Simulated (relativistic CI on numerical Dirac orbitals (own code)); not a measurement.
# Level scheme of Db LVIII

Computed by Dirac-Coulomb-Breit CI, KLI orbitals optimised for each configuration, model QED (radiative potential, 1s self-energy scaled to tabulated hydrogen-like ionisation energies), unscaled Slater integrals (own radial code, finite nucleus).

Configuration list (outside the closed core [Ar] 3d10): 4s2 4p6 4d10 4f2, 4s2 4p6 4d9 4f3, 4s2 4p5 4d10 4f3, 4s2 4p6 4d10 4f 5s, 4s2 4p6 4d10 4f 5p, 4s2 4p6 4d10 5s2, 4s 4p6 4d10 4f3, 4s2 4p6 4d9 4f2 5s, 4s2 4p6 4d10 5s 5p, 4s2 4p6 4d10 4f 5d, 4s2 4p6 4d9 4f2 5p, 4s2 4p6 4d10 4f 5f, 4s2 4p6 4d10 4f 5g, 4s2 4p6 4d10 5p 5d, 4s2 4p5 4d10 4f2 5s, 4s2 4p6 4d10 4f 6s, 4s2 4p6 4d10 4f 6p, 4s2 4p6 4d10 4f 6d, 4s2 4p6 4d10 4f 6f, 4s 4p6 4d10 4f 5s2, 4s2 4p6 4d10 4f 7s, 4s 4p6 4d10 4f2 5s, 4s2 4p6 4d10 4f 7p, 4s2 4p6 4d10 5s 5d, 4s2 4p6 4d9 5s2 5d, 4s2 4p6 4d10 5p2, 4s2 4p6 4d9 5s 5p2, 4p6 4d10 4f4, 4p6 4d9 4f5, 4p5 4d10 4f5, 4p6 4d9 4f4 5s, 4s2 4p6 4d10 5d2, 4s2 4p6 4d9 5s 5d2, 4p6 4d10 4f2 5s2, 4p6 4d9 4f3 5s2, 4p5 4d10 4f3 5s2, 4p6 4d10 4f 5s2 5p. Double excitations out of closed p, d and f shells are left out; levels of such configurations are missing from the list, as are those of other unlisted configurations, and high levels can miss mixing partners. These lack a partner that the ground configuration has and come out too high: 4s2 4p6 4d9 4f2 5p, 4s2 4p5 4d10 4f2 5s.

The lowest level is 4s2 4p6 4d10 4f2 3H_4, with 79 % of that term; Hund's rules for 4s2 4p6 4d10 4f2 give 3H with J = 4, in agreement.

| No. | Configuration | Term | J | E (10³ cm⁻¹) | % | Landé g | jj configuration (%) |
| --- | --- | --- | --- | --- | --- | --- | --- |
| 1 | 4s2 4p6 4d10 4f2 | 3H | 4 | 0.0 | 79 | 0.838 | 4f5/2^2 (100) |
| 2 | 4s2 4p6 4d10 4f2 | 3F | 2 | 48.1 | 66 | 0.793 | 4f5/2^2 (99) |
| 3 | 4s2 4p6 4d10 4f2 | 3P | 0 | 175.3 | 71 |  | 4f5/2^2 (98) |
| 4 | 4s2 4p6 4d10 4f2 | 3H | 5 | 252.2 | 100 | 1.024 | 4f5/2 4f7/2 (100) |
| 5 | 4s2 4p6 4d10 4f2 | 1G | 4 | 276.0 | 43 | 1.051 | 4f5/2 4f7/2 (100) |
| 6 | 4s2 4p6 4d10 4f2 | 3F | 3 | 280.0 | 100 | 1.074 | 4f5/2 4f7/2 (100) |
| 7 | 4s2 4p6 4d10 4f2 | 1I | 6 | 336.7 | 69 | 1.042 | 4f5/2 4f7/2 (96) |
| 8 | 4s2 4p6 4d10 4f2 | 3P | 2 | 341.4 | 51 | 1.161 | 4f5/2 4f7/2 (98) |
| 9 | 4s2 4p6 4d10 4f2 | 3P | 1 | 377.1 | 100 | 1.492 | 4f5/2 4f7/2 (100) |
| 10 | 4s2 4p6 4d10 4f2 | 3H | 6 | 534.9 | 69 | 1.106 | 4f7/2^2 (96) |
| 11 | 4s2 4p6 4d10 4f2 | 3F | 4 | 540.6 | 59 | 1.133 | 4f7/2^2 (100) |
| 12 | 4s2 4p6 4d10 4f2 | 1D | 2 | 610.9 | 48 | 1.185 | 4f7/2^2 (99) |
| 13 | 4s2 4p6 4d10 4f2 | 1S | 0 | 740.7 | 71 |  | 4f7/2^2 (98) |
| 14 | 4d9 4f3(4I°) | 5H° | 4 | 2876.0 | 23 | 0.916 | 4d5/2^5 4f5/2^3 (98) |
| 15 | 4d9 4f3(4I°) | 5H° | 3 | 2886.1 | 37 | 0.748 | 4d5/2^5 4f5/2^3 (93) |
| 16 | 4d9 4f3(4I°) | 5G° | 2 | 2895.5 | 66 | 0.458 | 4d5/2^5 4f5/2^3 (94) |
| 17 | 4d9 4f3(2H°) | 3H° | 5 | 2903.1 | 22 | 0.935 | 4d5/2^5 4f5/2^3 (97) |
| 18 | 4d9 4f3(4I°) | 3L° | 7 | 2924.8 | 34 | 0.951 | 4d5/2^5 4f5/2^3 (98) |
| 19 | 4d9 4f3(4I°) | 3K° | 6 | 2925.5 | 24 | 0.944 | 4d5/2^5 4f5/2^3 (98) |
| 20 | 4d9 4f3(2D°) | 3D° | 2 | 2932.5 | 29 | 1.145 | 4d5/2^5 4f5/2^3 (96) |
| 21 | 4d9 4f3(2D°) | 3P° | 1 | 2951.3 | 26 | 1.225 | 4d5/2^5 4f5/2^3 (95) |
| 22 | 4d9 4f3(2D°) | 3G° | 4 | 2970.6 | 26 | 1.032 | 4d5/2^5 4f5/2^3 (96) |
| 23 | 4d9 4f3(2D°) | 3F° | 3 | 2988.7 | 25 | 1.099 | 4d5/2^5 4f5/2^3 (95) |
| 24 | 4d9 4f3(4G°) | 5D° | 0 | 3010.8 | 52 |  | 4d5/2^5 4f5/2^3 (92) |
| 25 | 4d9 4f3(2F°) | 3F° | 3 | 3054.8 | 22 | 1.023 | 4d5/2^5 4f5/2^3 (93) |
| 26 | 4d9 4f3(2F°) | 3H° | 5 | 3062.0 | 25 | 1.007 | 4d5/2^5 4f5/2^3 (94) |
| 27 | 4d9 4f3(2F°) | 3P° | 1 | 3071.3 | 23 | 1.377 | 4d5/2^5 4f5/2^3 (92) |
| 28 | 4d9 4f3(2F°) | 3D° | 2 | 3083.0 | 21 | 1.088 | 4d5/2^5 4f5/2^3 (92) |
| 29 | 4d9 4f3(2F°) | 3G° | 4 | 3092.5 | 22 | 1.011 | 4d5/2^5 4f5/2^3 (94) |
| 30 | 4d9 4f3(4I°) | 5H° | 5 | 3110.0 | 39 | 1.080 | 4d5/2^5 4f5/2^2 4f7/2 (97) |
| 31 | 4d9 4f3(2G°) | 3F° | 4 | 3131.3 | 21 | 1.158 | 4d5/2^5 4f5/2^2 4f7/2 (96) |
| 32 | 4d9 4f3(4I°) | 5I° | 6 | 3136.3 | 38 | 1.088 | 4d5/2^5 4f5/2^2 4f7/2 (95) |
| 33 | 4d9 4f3(4F°) | 5D° | 3 | 3138.1 | 22 | 1.131 | 4d5/2^5 4f5/2^2 4f7/2 (97) |
| 34 | 4d9 4f3(4I°) | 5L° | 8 | 3138.7 | 47 | 1.048 | 4d5/2^5 4f5/2^2 4f7/2 (99) |
| 35 | 4d9 4f3(2K°) | 3H° | 4 | 3141.4 | 38 | 0.964 | 4d5/2^5 4f5/2^2 4f7/2 (94) |
| 36 | 4d9 4f3(4I°) | 5G° | 3 | 3142.2 | 36 | 1.029 | 4d5/2^5 4f5/2^2 4f7/2 (95) |
| 37 | 4d9 4f3(4I°) | 5K° | 7 | 3149.2 | 41 | 1.061 | 4d5/2^5 4f5/2^2 4f7/2 (98) |
| 38 | 4d9 4f3(4I°) | 3I° | 5 | 3163.9 | 31 | 1.023 | 4d5/2^5 4f5/2^2 4f7/2 (98) |
| 39 | 4d9 4f3(4F°) | 5D° | 2 | 3172.1 | 33 | 1.528 | 4d5/2^5 4f5/2^2 4f7/2 (94) |
| 40 | 4d9 4f3(2G°) | 3F° | 3 | 3176.9 | 32 | 1.027 | 4d5/2^5 4f5/2^2 4f7/2 (94) |
| 41 | 4d9 4f3(2K°) | 3H° | 4 | 3179.5 | 27 | 1.014 | 4d5/2^5 4f5/2^2 4f7/2 (96) |
| 42 | 4d9 4f3(2K°) | 3M° | 9 | 3182.0 | 34 | 1.052 | 4d5/2^5 4f5/2^2 4f7/2 (97) |
| 43 | 4d9 4f3(4F°) | 5G° | 5 | 3183.4 | 30 | 1.133 | 4d5/2^5 4f5/2^2 4f7/2 (95) |
| 44 | 4d9 4f3(2G°) | 3H° | 6 | 3184.9 | 31 | 1.040 | 4d5/2^5 4f5/2^2 4f7/2 (98) |
| 45 | 4d9 4f3(4F°) | 3F° | 2 | 3189.4 | 27 | 1.200 | 4d5/2^5 4f5/2^2 4f7/2 (97) |
| 46 | 4d9 4f3(2K°) | 3H° | 5 | 3195.3 | 26 | 1.043 | 4d5/2^5 4f5/2^2 4f7/2 (95) |
| 47 | 4d9 4f3(2P°) | 3F° | 4 | 3196.2 | 25 | 1.223 | 4d5/2^5 4f5/2^2 4f7/2 (96) |
| 48 | 4d9 4f3(4I°) | 3L° | 7 | 3196.5 | 32 | 1.033 | 4d5/2^5 4f5/2^2 4f7/2 (98) |
| 49 | 4d9 4f3(2K°) | 3M° | 10 | 3196.5 | 40 | 1.052 | 4d5/2^5 4f5/2^2 4f7/2 (98) |
| 50 | 4d9 4f3(2H°) | 3F° | 2 | 3202.8 | 30 | 0.790 | 4d5/2^5 4f5/2^2 4f7/2 (92) |
| 51 | 4d9 4f3(2K°) | 3I° | 6 | 3204.6 | 29 | 1.046 | 4d5/2^5 4f5/2^2 4f7/2 (95) |
| 52 | 4d9 4f3(2G°) | 3I° | 7 | 3206.6 | 40 | 1.103 | 4d5/2^5 4f5/2^2 4f7/2 (94) |
| 53 | 4d9 4f3(4G°) | 5D° | 1 | 3208.2 | 33 | 1.039 | 4d5/2^5 4f5/2^2 4f7/2 (97) |
| 54 | 4d9 4f3(4D°) | 3P° | 0 | 3210.9 | 46 |  | 4d5/2^5 4f5/2^2 4f7/2 (92) |
| 55 | 4d9 4f3(2K°) | 1I° | 6 | 3214.7 | 24 | 1.044 | 4d5/2^5 4f5/2^2 4f7/2 (97) |
| 56 | 4d9 4f3(2K°) | 3L° | 8 | 3215.5 | 35 | 1.071 | 4d5/2^5 4f5/2^2 4f7/2 (97) |
| 57 | 4d9 4f3(4F°) | 3H° | 4 | 3218.8 | 29 | 1.056 | 4d5/2^5 4f5/2^2 4f7/2 (98) |
| 58 | 4d9 4f3(4F°) | 3G° | 3 | 3224.8 | 22 | 1.067 | 4d5/2^5 4f5/2^2 4f7/2 (97) |
| 59 | 4d9 4f3(4S°) | 3D° | 2 | 3232.0 | 30 | 1.175 | 4d5/2^5 4f5/2^2 4f7/2 (97) |
| 60 | 4d9 4f3(2G°) | 3I° | 6 | 3235.0 | 24 | 1.063 | 4d5/2^5 4f5/2^2 4f7/2 (96) |
| 61 | 4d9 4f3(4F°) | 3H° | 5 | 3243.2 | 29 | 1.010 | 4d5/2^5 4f5/2^2 4f7/2 (94) |
| 62 | 4d9 4f3(4F°) | 3F° | 2 | 3248.2 | 40 | 0.829 | 4d5/2^5 4f5/2^2 4f7/2 (98) |
| 63 | 4d9 4f3(2K°) | 1L° | 8 | 3252.6 | 32 | 1.038 | 4d5/2^5 4f5/2^2 4f7/2 (95) |
| 64 | 4d9 4f3(2G°) | 3D° | 1 | 3257.9 | 49 | 1.033 | 4d5/2^5 4f5/2^2 4f7/2 (98) |
| 65 | 4d9 4f3(2I°) | 3G° | 3 | 3263.3 | 38 | 0.992 | 4d5/2^5 4f5/2^2 4f7/2 (96) |
| 66 | 4d9 4f3(2D°) | 3S° | 1 | 3265.2 | 27 | 1.521 | 4d5/2^5 4f5/2^2 4f7/2 (93) |
| 67 | 4d9 4f3(2I°) | 3H° | 4 | 3267.6 | 27 | 1.022 | 4d5/2^5 4f5/2^2 4f7/2 (96) |
| 68 | 4d9 4f3(4G°) | 5I° | 6 | 3268.9 | 38 | 1.066 | 4d5/2^5 4f5/2^2 4f7/2 (97) |
| 69 | 4d9 4f3(4G°) | 5D° | 0 | 3272.9 | 57 |  | 4d5/2^5 4f5/2^2 4f7/2 (97) |
| 70 | 4d9 4f3(4F°) | 5F° | 4 | 3278.7 | 18 | 1.124 | 4d5/2^5 4f5/2^2 4f7/2 (94) |

Energies count from the lowest computed level; ° marks odd parity. Percentages are summed over parent terms; the parents shown are those of the largest component, closed shells are left out there. Filled j subshells are mostly left out of the jj labels.

The mean weight of the leading LS term, summed over parents, in these 70 levels is 39 %, and that of the leading jj configuration (from the same eigenvectors) 96 %, so jj coupling describes them better and the LS labels are nominal.

At this charge energies of transitions that change n are usually good to better than 1 %, and those within a shell (Δn = 0) to a few per cent.

LS names give the leading component of a level, which can be under half, so a name can repeat, a term be missing and a line seem to break the LS rules.

Run time: the run behind this took 11 s (wall time) on one thread of Arm Neoverse V2. The host was shared with other jobs, which can slow a run.
